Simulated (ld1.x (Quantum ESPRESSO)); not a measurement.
Scattering properties, ultrasoft potential for As (Z = 33)

ld1.x (Quantum ESPRESSO) 7.5 input, shortened:

```
&input
   title='As', zed=33., rel=2, dft='PBE', iswitch=3,
   config='[Ar] 3d10 4s2 4p3', rel_dist='average'
 /
 &inputp
   pseudotype=3, tm=.true., lloc=-1, rcloc=1.05,
   nlcc=.true., new_core_ps=.true., rcore=0.35
 /
6
4S  1  0   2.00   0.00  1.25  1.45  0.0
4S  1  0   0.00   0.80  1.25  1.45  0.0
4P  2  1   3.00   0.00  1.50  1.75  0.0
4P  2  1   0.00   3.25  1.50  1.75  0.0
3D  3  2  10.00   0.00  0.50  0.60  0.0
3D  3  2   0.00  -2.45  0.50  0.60  0.0
 &test
   configts(1)='3d10 4s2 4p3'
 /
```

Open shells are filled in proportion to 2j + 1 (rel_dist='average').

The phase is arctan(r·u′/u) with u = r·R(r), unwrapped; energies in Ry, scanned from -5 to 5 Ry. A pole is an energy at which the radial function vanishes at the test radius. The pseudo phase is shifted by a multiple of π to meet the all-electron one at the reference energy, and phase errors are pseudo minus all-electron; the curves can meet again beyond the range given. Levels narrower than the energy grid can be missing from the lists of poles.

Task: For each channel, where are the poles, and over which energies does the pseudopotential scatter like the atom?

Result:

| channel | radius (bohr) | reference energy (Ry) | poles, all-electron | poles, pseudo | unbroken range about the reference energy with phases within 0.05 rad | phase error 1 Ry above the reference energy (rad) |
| --- | --- | --- | --- | --- | --- | --- |
| s | 1.91 | -1.07 | 2.04 | 2.05 | the whole range | -0.000 |
| p1/2 | 1.91 | -0.40 | 3.61 | 3.61 | the whole range | -0.001 |
| p3/2 | 1.91 | -0.38 | 3.76 | 3.77 | the whole range | -0.001 |
| d3/2 | 1.91 | -3.02 | -2.93 | -2.93 | the whole range | -0.000 |
| d5/2 | 1.91 | -2.96 | -2.87 | -2.87 | the whole range | -0.000 |

Note: ghost state, extra bound levels that the all-electron valence spectrum of the same l lacks: s at -143.8 eV. A true bound ghost makes a file unfit for plane-wave use.

Phases in the p3/2 channel:

```tsv
E (Ry)	all-electron	pseudo
-5.00	1.303	1.301
-4.48	1.282	1.280
-3.96	1.257	1.256
-3.44	1.225	1.224
-2.92	1.183	1.181
-2.40	1.123	1.121
-1.88	1.033	1.032
-1.36	0.885	0.884
-0.84	0.611	0.611
-0.32	0.087	0.087
0.20	-0.581	-0.581
0.72	-1.011	-1.012
1.24	-1.233	-1.234
1.76	-1.359	-1.360
2.28	-1.440	-1.440
2.80	-1.496	-1.497
3.32	-1.540	-1.540
3.84	-1.576	-1.575
4.36	-1.607	-1.605
4.88	-1.635	-1.633
```

The calculation behind this took 2.4 s (wall time) on one thread (processor not recorded).
